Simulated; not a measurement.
A geometry optimisation was started from the structure below. H6NSi2 (charge -1), drawn as [SiH3][N-][SiH3].

```xyz
9

N      0.3113    -0.9315    -0.5662
Si    -1.3432    -0.2531    -0.4698
Si     1.3837     0.1319     0.3961
H     -1.7899    -0.2238     0.9316
H     -1.3572     1.1096    -1.0241
H     -2.2603    -1.0980    -1.2487
H      2.7574    -0.3896     0.3446
H      1.3655     1.4939    -0.1596
H      0.9327     0.1606     1.7961
```
Charge -1, spin multiplicity 1.

Level of theory: PBE0/def2-TZVPD, restricted as run.

After 9 energy evaluations the energy has fallen by 19.0 kcal/mol and the intended bonds are there. The end point: minimum.

Final geometry:
```xyz
9

N      0.1658    -0.4961    -0.3015
Si    -1.4483    -0.2642    -0.5006
Si     1.4864     0.1502     0.4313
H     -2.3142    -0.2803     0.7496
H     -1.8895     1.0283    -1.1699
H     -2.1036    -1.3190    -1.3647
H      2.7559    -0.6330     0.1784
H      1.8861     1.5614     0.0290
H      1.4614     0.2527     1.9485
```

Bonds are judged by distance (1.2 times the sum of covalent radii, 1.32 for bridging hydrogen, 1.5 where pieces are held stiffly; atoms across a flat four-ring of two O, N, S or halogen bridges, and doubly bridged s-block atoms, are not joined).
